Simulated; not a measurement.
Reactions of `C=CC[O][AlH2]`.

Computed with an electronic-structure code on PBE0-D4/def2-TZVP structures; ΔE is electronic, products minus reactants. CCSD(T)/CBS is the MP2 limit (def2-TZVPP, def2-QZVPP) plus CCSD(T) − MP2 in def2-TZVPP, frozen cores. This one scheme is used for every species. Double bonds are as drawn, so ΔE can hold a change between cis and trans. Triplets are unrestricted, without spin–orbit coupling. For Se outer-core shells are correlated without core-valence functions, which leaves a few kJ/mol of doubt a bond. Scalar relativity is left out up to krypton. One conformer a species, not always the lowest. Close contacts that the SMILES don't draw, and that count in the energies: S···Al 2.50 Å in `[AlH2][CH](S)O[SiH3]`; S···Al 2.54 Å in `[AlH2][O]CS`; Al···F 2.01 Å in `CB(F)[NH][AlH2]`.

Question: Order these by ΔE at CCSD(T)/CBS, lowest first. (Best estimate.)
A. `C=CC[O][AlH2]` → `C[C]1(C)[O][AlH]1`
B. `C=CC[O][AlH2]` + `C/N=C/[SeH]` → `C/N=C\[Se][AlH2]` + `C=CCO`
C. `C=CC[O][AlH2]` → `C=C[O][AlH2]` + `[CH2]` (triplet)
D. `C=CC[O][AlH2]` + `[AlH2][S][SiH3]` → `C=C[SiH2][S][AlH2]` + `C[O][AlH2]`
E. `C=CC[O][AlH2]` + H₂ → `C[O][AlH2]` + `C=C`
F. `C=CC[O][AlH2]` + `CB(N)F` → `CB(F)[NH][AlH2]` + `C=CCO`
G. `C=CC[O][AlH2]` + H₂S → `[AlH2][O]CS` + `C=C`
H. `C=CC[O][AlH2]` + `[SiH3]OCS` → `[AlH2][CH](S)O[SiH3]` + `C=CCO`

Answer: E (-39.8 kJ/mol), D (-28.1 kJ/mol), G (-0.6 kJ/mol), B (+12.0 kJ/mol), F (+41.4 kJ/mol), A (+65.5 kJ/mol), H (+122.8 kJ/mol), C (+418.1 kJ/mol).

Largest T1 diagnostic: 0.015, for `C[C]1(C)[O][AlH]1`.

Wall-clock times of runs on species here (2 to 12 atoms): PBE0-D4/def2-TZVPP single point (18 runs), 0.05 to 4.5 s each; PBE0-D4/def2-TZVP relaxation (18 runs), 0.15 to 72 s each; MP2/def2-QZVPP single point (14 runs), 4.7 to 33 s each; PBE0-D4/def2-TZVP vibrational analysis (14 runs), 0.15 s to 3.9 min each. They ran on 2 to 4 threads of various AMD EPYC, Arm Neoverse and Intel Xeon processors (where recorded). Some hosts were shared, and the program was a development build.
